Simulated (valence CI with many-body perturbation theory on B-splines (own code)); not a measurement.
Og103+: E2, M1 decay

Level of theory: relativistic CI+MBPT: five valence electrons over a frozen Dirac-Fock core [Ne], a basis of 11 s, 11 p, 10 d, 8 f, 5 g, 2 h functions for each j, with the one-electron correlation potential Σ1 (screened to all orders), the two-electron term Σ2, the three-electron term Σ3, Breit, model QED; selected single and double excitations, second order for the rest, scaled by the run's own slope (own B-spline code, finite nucleus).

No measured spectrum was set against this ion. As an estimate, large intervals hold to a few tenths of a per cent, small ones and those within an open d or f shell to about a per cent. Among the levels kept, up to 4400 cm⁻¹ of a level comes from second order outside the variational space, and about a tenth of that is noise between levels of different J, which matters for small intervals. The start configuration was taken from a lighter ion of the sequence.

Lines 1 to 50 of 78 in falling wavelength, among levels below 712.03 Ry, chosen from the decays that carry over 1 % of a level's rate. Wavelengths and rates use the calculated energies. Electric multipoles are in the length gauge, E1 and E2 with the static RPA response of the core. S is in atomic units (e²a₀⁴ for E2 and M2, e²a₀⁶ for E3), for M1 in squared Bohr magnetons. Weak lines are less certain than strong ones. Lines between different terms over intervals too small for the method are left out, as are lines whose strength nearly cancels.

Levels are named by their leading jj configuration (3d3/2^4 stands for four electrons in 3d with j = 3/2), which in mixed levels can hold well under half, so a name can repeat and another be missing. Letters in brackets count levels of one name in rising energy.

| λ vac (nm) | Upper | Lower | Type | A (s⁻¹) | S (a.u.) |
| --- | --- | --- | --- | --- | --- |
| 1.869 | (3s 3p1/2^2 3p3/2 3d5/2) J=9/2 | (3s 3p1/2^2 3p3/2 3d3/2) J=7/2 | M1 | 1.69e+09 | 4.09e+00 |
| 1.791 | (3s^2 3p1/2 3p3/2 3d5/2) J=9/2 | (3s^2 3p1/2 3p3/2 3d3/2) J=7/2 | M1 | 1.82e+09 | 3.88e+00 |
| 0.3093 | (3s^2 3p1/2 3p3/2 3d5/2) J=7/2 [a] | (3s^2 3p1/2^2 3d5/2) J=5/2 | M1 | 2.79e+11 | 2.44e+00 |
| 0.3093 | (3s^2 3p1/2 3p3/2 3d5/2) J=7/2 [a] | (3s^2 3p1/2^2 3d5/2) J=5/2 | E2 | 8.01e+09 | 1.62e-05 |
| 0.3089 | (3s^2 3p3/2^2 3d5/2) J=7/2 | (3s^2 3p1/2 3p3/2 3d5/2) J=7/2 [b] | M1 | 4.09e+10 | 3.58e-01 |
| 0.3088 | (3s^2 3p3/2^2 3d5/2) J=9/2 | (3s^2 3p1/2 3p3/2 3d5/2) J=7/2 [b] | M1 | 1.40e+11 | 1.52e+00 |
| 0.3088 | (3s^2 3p3/2^2 3d5/2) J=9/2 | (3s^2 3p1/2 3p3/2 3d5/2) J=7/2 [b] | E2 | 1.70e+10 | 4.27e-05 |
| 0.3086 | (3s^2 3p3/2^2 3d5/2) J=1/2 | (3s^2 3p1/2 3p3/2 3d5/2) J=1/2 | M1 | 5.35e+10 | 1.17e-01 |
| 0.3081 | (3s^2 3p3/2^2 3d5/2) J=9/2 | (3s^2 3p1/2 3p3/2 3d5/2) J=5/2 [b] | E2 | 2.84e+10 | 7.05e-05 |
| 0.3078 | (3s^2 3p1/2 3p3/2 3d5/2) J=9/2 | (3s^2 3p1/2^2 3d5/2) J=5/2 | E2 | 5.88e+10 | 1.45e-04 |
| 0.3076 | (3s^2 3p1/2 3p3/2 3d3/2) J=5/2 [a] | (3s^2 3p1/2^2 3d3/2) J=3/2 | M1 | 1.51e+11 | 9.78e-01 |
| 0.3076 | (3s^2 3p1/2 3p3/2 3d3/2) J=5/2 [a] | (3s^2 3p1/2^2 3d3/2) J=3/2 | E2 | 3.04e+10 | 4.48e-05 |
| 0.3073 | (3s^2 3p1/2 3p3/2 3d5/2) J=3/2 [a] | (3s^2 3p1/2^2 3d5/2) J=5/2 | M1 | 1.62e+11 | 6.96e-01 |
| 0.3068 | (3s^2 3p1/2 3p3/2 3d5/2) J=5/2 [a] | (3s^2 3p1/2^2 3d5/2) J=5/2 | M1 | 1.68e+11 | 1.08e+00 |
| 0.3068 | (3s^2 3p1/2 3p3/2 3d3/2) J=1/2 [a] | (3s^2 3p1/2^2 3d3/2) J=3/2 | M1 | 3.05e+11 | 6.53e-01 |
| 0.3065 | (3s^2 3p1/2 3p3/2^2) J=3/2 | (3s^2 3p1/2^2 3p3/2) J=3/2 | M1 | 4.79e+11 | 2.05e+00 |
| 0.3065 | (3s^2 3p1/2 3p3/2^2) J=3/2 | (3s^2 3p1/2^2 3p3/2) J=3/2 | E2 | 3.11e+10 | 3.01e-05 |
| 0.3064 | (3s^2 3p3/2^2 3d5/2) J=7/2 | (3s^2 3p1/2 3p3/2 3d5/2) J=5/2 [a] | M1 | 2.28e+11 | 1.95e+00 |
| 0.3064 | (3s^2 3p3/2^2 3d5/2) J=7/2 | (3s^2 3p1/2 3p3/2 3d5/2) J=5/2 [a] | E2 | 1.77e+10 | 3.41e-05 |
| 0.3062 | (3s^2 3p1/2 3p3/2 3d3/2) J=7/2 | (3s^2 3p1/2^2 3d3/2) J=3/2 | E2 | 6.54e+10 | 1.26e-04 |
| 0.3061 | (3s^2 3p3/2^2 3d5/2) J=5/2 [a] | (3s^2 3p1/2 3p3/2 3d5/2) J=1/2 | E2 | 2.91e+10 | 4.19e-05 |
| 0.3059 | (3s^2 3p3/2^2 3d5/2) J=7/2 | (3s^2 3p1/2 3p3/2 3d5/2) J=3/2 [a] | E2 | 4.09e+10 | 7.83e-05 |
| 0.3059 | (3s^2 3p3/2^2 3d5/2) J=5/2 [a] | (3s^2 3p1/2 3p3/2 3d5/2) J=3/2 [b] | M1 | 1.72e+11 | 1.10e+00 |
| 0.3059 | (3s^2 3p3/2^2 3d5/2) J=5/2 [a] | (3s^2 3p1/2 3p3/2 3d5/2) J=3/2 [b] | E2 | 2.82e+10 | 4.05e-05 |
| 0.3057 | (3s^2 3p3/2^3) J=3/2 | (3s^2 3p1/2 3p3/2^2) J=1/2 | M1 | 1.20e+11 | 5.06e-01 |
| 0.3057 | (3s^2 3p3/2^3) J=3/2 | (3s^2 3p1/2 3p3/2^2) J=1/2 | E2 | 3.87e+10 | 3.69e-05 |
| 0.3054 | (3s^2 3p3/2^2 3d5/2) J=7/2 | (3s^2 3p1/2 3p3/2 3d5/2) J=9/2 | M1 | 5.58e+10 | 4.72e-01 |
| 0.3054 | (3s^2 3p3/2^2 3d5/2) J=7/2 | (3s^2 3p1/2 3p3/2 3d5/2) J=9/2 | E2 | 5.14e+10 | 9.76e-05 |
| 0.3054 | (3s^2 3p1/2 3p3/2^2) J=5/2 | (3s^2 3p1/2^2 3p3/2) J=3/2 | E2 | 1.09e+11 | 1.55e-04 |
| 0.3054 | (3s^2 3p1/2 3p3/2^2) J=5/2 | (3s^2 3p1/2^2 3p3/2) J=3/2 | M1 | 7.98e+10 | 5.05e-01 |
| 0.3053 | (3s^2 3p3/2^2 3d5/2) J=9/2 | (3s^2 3p1/2 3p3/2 3d5/2) J=9/2 | M1 | 1.97e+11 | 2.08e+00 |
| 0.3053 | (3s^2 3p3/2^2 3d5/2) J=9/2 | (3s^2 3p1/2 3p3/2 3d5/2) J=9/2 | E2 | 5.74e+10 | 1.36e-04 |
| 0.3050 | (3s^2 3p1/2 3p3/2 3d5/2) J=5/2 [b] | (3s^2 3p1/2^2 3d5/2) J=5/2 | M1 | 1.50e+11 | 9.47e-01 |
| 0.3046 | (3s^2 3p3/2^2 3d5/2) J=1/2 | (3s^2 3p1/2 3p3/2 3d5/2) J=5/2 [a] | E2 | 1.28e+11 | 5.99e-05 |
| 0.3041 | (3s^2 3p3/2^2 3d5/2) J=1/2 | (3s^2 3p1/2 3p3/2 3d5/2) J=3/2 [a] | M1 | 4.29e+11 | 8.95e-01 |
| 0.3040 | (3s^2 3p3/2^2 3d5/2) J=7/2 | (3s^2 3p1/2 3p3/2 3d5/2) J=7/2 [a] | M1 | 1.54e+11 | 1.28e+00 |
| 0.3040 | (3s^2 3p3/2^2 3d5/2) J=7/2 | (3s^2 3p1/2 3p3/2 3d5/2) J=7/2 [a] | E2 | 2.01e+10 | 3.73e-05 |
| 0.3039 | (3s^2 3p3/2^2 3d5/2) J=9/2 | (3s^2 3p1/2 3p3/2 3d5/2) J=7/2 [a] | M1 | 1.47e+11 | 1.53e+00 |
| 0.3039 | (3s^2 3p3/2^2 3d5/2) J=9/2 | (3s^2 3p1/2 3p3/2 3d5/2) J=7/2 [a] | E2 | 4.79e+10 | 1.11e-04 |
| 0.3034 | (3s^2 3p3/2^3) J=3/2 | (3s^2 3p1/2 3p3/2^2) J=5/2 | E2 | 1.67e+11 | 1.53e-04 |
| 0.3034 | (3s^2 3p3/2^3) J=3/2 | (3s^2 3p1/2 3p3/2^2) J=5/2 | M1 | 1.22e+11 | 5.07e-01 |
| 0.3031 | (3s^2 3p1/2 3p3/2^2) J=1/2 | (3s^2 3p1/2^2 3p3/2) J=3/2 | M1 | 2.45e+11 | 5.06e-01 |
| 0.3031 | (3s^2 3p1/2 3p3/2^2) J=1/2 | (3s^2 3p1/2^2 3p3/2) J=3/2 | E2 | 7.99e+10 | 3.65e-05 |
| 0.3030 | (3s^2 3p1/2 3p3/2 3d5/2) J=3/2 [b] | (3s^2 3p1/2^2 3d5/2) J=5/2 | M1 | 1.56e+11 | 6.45e-01 |
| 0.3028 | (3s^2 3p3/2^2 3d5/2) J=3/2 | (3s^2 3p1/2 3p3/2 3d5/2) J=5/2 [b] | M1 | 2.14e+11 | 8.81e-01 |
| 0.3022 | (3s^2 3p3/2^3) J=3/2 | (3s^2 3p1/2 3p3/2^2) J=3/2 | M1 | 4.89e+11 | 2.00e+00 |
| 0.3022 | (3s^2 3p3/2^3) J=3/2 | (3s^2 3p1/2 3p3/2^2) J=3/2 | E2 | 3.18e+10 | 2.86e-05 |
| 0.3022 | (3s^2 3p3/2^2 3d5/2) J=5/2 [b] | (3s^2 3p1/2 3p3/2 3d5/2) J=5/2 [b] | M1 | 2.47e+11 | 1.52e+00 |
| 0.3021 | (3s^2 3p3/2^2 3d5/2) J=5/2 [a] | (3s^2 3p1/2 3p3/2 3d5/2) J=5/2 [a] | M1 | 3.08e+10 | 1.89e-01 |
| 0.3016 | (3s^2 3p3/2^2 3d5/2) J=5/2 [a] | (3s^2 3p1/2 3p3/2 3d5/2) J=3/2 [a] | M1 | 3.52e+10 | 2.15e-01 |

Run time: the run behind this took 3 min of wall time on one thread of Arm Neoverse V1. The host was shared with other jobs, which can slow a run.
